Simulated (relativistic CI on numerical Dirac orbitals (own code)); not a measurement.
Th⁵⁵⁺: computed level list

Calculated at this level of theory: Dirac-Coulomb-Breit CI, orbitals from a KLI potential per configuration, a model potential for QED, unscaled Slater integrals (own radial code, finite nucleus).

Configurations in the expansion (outside the closed core [Ar] 3d10): 4s2.4p5, 4s.4p6, 4s2.4p4.4d, 4s2.4p4.4f, 4s.4p5.4d, 4s.4p5.4f, 4s2.4p3.4d.4f, 4p6.4d, 4s.4p4.4d2, 4p6.4f, 4s.4p4.4f2, 4p5.4d.4f, 4s2.4p4.5s, 4s2.4p3.4f.5s, 4s2.4p4.5p, 4p6.5s, 4s.4p4.4d.5s, 4s2.4p4.5d, 4s.4p5.5s, 4s2.4p4.5f, 4s.4p5.5p, 4s2.4p4.5g, 4p5.4f.5s, 4s.4p5.5d, 4s.4p5.5f, 4s2.4p4.6s, 4s.4p5.5g, 4s2.4p3.4d2, 4s2.4p2.4d3, 4s2.4p2.4d2.4f, 4s.4p3.4d3, 4s.4p3.4d2.4f, 4s2.4p2.4d2.5s, 4p5.4d2, 4p4.4d3, 4p4.4d2.4f, 4p4.4d2.5s, 4p5.4d.5s, 4p4.4d.4f.5s, 4p4.4d.5s2, 4s2.4p3.5s2, 4s2.4p2.4d.5s2, 4s2.4p2.4f.5s2, 4s.4p3.4d.5s2, 4s.4p3.4f.5s2. Double excitations out of closed p, d and f shells are left out; levels of such configurations are missing from the list, as are those of other unlisted configurations, and high levels can miss mixing partners. These lack a partner that the ground configuration has and come out too high: 4s2.4p4.5p, 4s2.4p4.5d, 4s.4p5.5s, 4s2.4p4.5f, 4s.4p5.5p.

The lowest level is 4s2.4p5 2P°_3/2, with 99 % of that term; Hund's rules for 4s2.4p5 give 2P° with J = 3/2, in agreement.

```
No.  Configuration  Term     J   E (eV)   %  Next component (%)  Landé g
  1        4s2.4p5   2P°   3/2    0.000  99   1 4s2.4p3.4d2 2P°    1.326
  2     4s2.4p4.4d    4D   3/2  207.566  34               33 2D    1.178
  3     4s2.4p4.4d    4D   5/2  211.799  37               24 2F    1.175
  4     4s2.4p4.4d    4P   1/2  212.114  50               27 2P    1.723
  5     4s2.4p4.4d    2F   7/2  214.093  36               29 4F    1.106
  6     4s2.4p4.4d    2D   3/2  225.585  64               19 4F    0.834
  7     4s2.4p4.4d    2F   7/2  263.947  48               42 4D    1.248
  8     4s2.4p4.4d    4F   9/2  265.374  68               32 2G    1.255
  9        4s2.4p5   2P°   1/2  268.682  99   1 4s2.4p3.4d2 2P°    0.654
 10     4s2.4p4.4d    2P   1/2  270.242  58               22 2S    1.179
 11     4s2.4p4.4d    2D   5/2  282.877  55               21 4P    1.208
 12     4s2.4p4.4d    2P   3/2  289.977  40               33 2D    1.201
 13     4s2.4p4.4d    2D   5/2  294.426  56               17 4D    1.181
 14         4s.4p6    2S   1/2  422.323  86     6 4s2.4p4.4d 4P    1.996
 15    4s2.4p3.4d2   4F°   3/2  424.812  28              25 2D°    0.885
 16    4s2.4p3.4d2   4D°   1/2  429.297  47              26 2P°    0.202
 17    4s2.4p3.4d2   4F°   5/2  429.300  24              22 2F°    0.984
 18    4s2.4p3.4d2   2G°   7/2  430.783  24              21 2F°    1.045
 19    4s2.4p3.4d2   2P°   3/2  443.003  21              18 2D°    1.389
 20     4s2.4p4.4d    4D   1/2  469.148  80               15 2P    0.186
 21     4s2.4p4.4d    4F   3/2  475.965  33               32 4D    0.930
 22    4s2.4p3.4d2   4G°   9/2  480.503  32              17 6F°    1.178
 23     4s2.4p4.4d    4F   5/2  480.696  49               37 2F    0.982
 24     4s2.4p4.4d    2G   7/2  482.052  59               25 2F    1.001
 25    4s2.4p3.4d2   2F°   7/2  482.360  23              19 4F°    1.194
 26    4s2.4p3.4d2   4D°   5/2  488.082  26              21 4P°    1.420
 27    4s2.4p3.4d2   4D°   3/2  488.606  33              16 2D°    1.135
 28    4s2.4p3.4d2   4P°   1/2  488.641  43              21 2S°    1.673
 29    4s2.4p3.4d2   2F°   5/2  488.829  25              16 4D°    1.077
 30    4s2.4p3.4d2   2H°  11/2  490.345  38              34 4G°    1.152
```

Energies count from the lowest computed level; ° marks odd parity.

The mean weight of the leading LS term, summed over parents, in these 30 levels is 47 %, and that of the leading jj configuration (from the same eigenvectors) 97 %, so jj coupling describes them better and the LS labels are nominal.

At this charge energies of transitions that change n are usually good to better than 1 %, and those within a shell (Δn = 0) to a few per cent.

LS names give the leading component of a level, which can be under half, so a name can repeat, a term be missing and a line seem to break the LS rules.

Time and hardware: the calculation behind this took 12 s of wall time on one thread of Intel Xeon 6975P-C (Granite Rapids). The host was shared with other jobs.
